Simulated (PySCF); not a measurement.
An unknown gives this computed stick spectrum. Method used: TDDFT PBE0/def2-SVPD, vertical, gas phase, core orbitals frozen in the response in PySCF 2.14.0, density-fitted response routines. Geometries: PBE0-D3(BJ)/def2-SVP, one conformer each. The highest level found (7.63 eV, f 0.013 so far) is left out, since the window may have cut off a degenerate partner.

```json
{"state": "S1", "E (eV)": "5.84", "f": "0.015", "main configurations (H = HOMO, L = LUMO)": "H→L (98%)"}
{"state": "S2", "E (eV)": "6.09", "f": "0.0011", "main configurations (H = HOMO, L = LUMO)": "H→L+1 (96%)"}
{"state": "S3", "E (eV)": "6.26", "f": "0.0003", "main configurations (H = HOMO, L = LUMO)": "H→L+2 (96%)"}
{"state": "S4", "E (eV)": "6.96", "f": "0.0060", "main configurations (H = HOMO, L = LUMO)": "H→L+3 (87%)"}
{"state": "S5", "E (eV)": "7.02", "f": "0.034", "main configurations (H = HOMO, L = LUMO)": "H→L+4 (83%)"}
{"state": "S6", "E (eV)": "7.17", "f": "0.010", "main configurations (H = HOMO, L = LUMO)": "H-1→L (87%)"}
{"state": "S7", "E (eV)": "7.24", "f": "0.0009", "main configurations (H = HOMO, L = LUMO)": "H-2→L (85%)"}
{"state": "S8", "E (eV)": "7.37", "f": "0.025", "main configurations (H = HOMO, L = LUMO)": "H→L+5 (88%)"}
{"state": "S9", "E (eV)": "7.38", "f": "0.059", "main configurations (H = HOMO, L = LUMO)": "H-3→L (77%)"}
```

Triplets computed (Tamm–Dancoff): 5.49, 5.79, 6.06, 6.50 eV.

Orbital energies (eV): HOMO-3 -8.77, HOMO-2 -8.59, HOMO-1 -8.47, HOMO -7.32, LUMO -0.18, LUMO+1 0.14, LUMO+2 0.33.

**Question.** Which candidate is it? All have the formula C3H10SSi2.
A. `C=C(C)[SiH2]S[SiH3]`
B. `C=C[SiH2]S[SiH2]C`
C. `[SiH3]S[SiH2]C1CC1`
D. `CS[SiH2]/C=C/[SiH3]`

**Answer.** C. Its S1, at 5.84 eV, is the highest among the candidates; the nearest of the others has S1 at 5.52 eV. S1 is HOMO→LUMO (98%). Löwdin shares by element: HOMO sulfur 68%, silicon 19%; LUMO silicon 36%, sulfur 22%, hydrogen 6% or more (atoms not listed hold the other 36%). At the same level the other candidates give, for their lowest levels:
- `C=C[SiH2]S[SiH2]C`: 5.34 eV (f 0.004); 6.09 eV (f 0.001); 6.20 eV (f 0.001); 6.48 eV (f 0.003); 6.54 eV (f 0.021); T1 4.15 eV; HOMO -7.20, LUMO -0.80 eV
- `CS[SiH2]/C=C/[SiH3]`: 4.58 eV (f 0.024); 5.72 eV (f 0.002); 5.80 eV (f 0.001); 6.24 eV (f 0.419); 6.41 eV (f 0.038); T1 3.95 eV; HOMO -6.91, LUMO -1.25 eV
- `C=C(C)[SiH2]S[SiH3]`: 5.52 eV (f 0.006); 6.12 eV (f 0.001); 6.29 eV (f 0.009); 6.49 eV (f 0.004); 6.52 eV (f 0.171); T1 4.09 eV; HOMO -7.35, LUMO -0.71 eV

Orbitals of the list HOMO-3 to LUMO+2 that lie within 0.01 eV of each other are written together with a slash and their weights summed (≥ marks a lower bound); for degenerate orbitals outside that list single weights are arbitrary.

The values belong to the conformer `[SiH3:1][S:2][SiH2:3][CH:4]1[CH2:5][CH2:6]1`: Si1–S2–Si3–C4 -176°, S2–Si3–C4–C5 145°.

Time and hardware: 4 timed runs behind this (TDDFT PBE0/def2-SVPD; inputs of 16 atoms) took 2 to 2.6 min of wall time each, on one thread (processor not recorded).
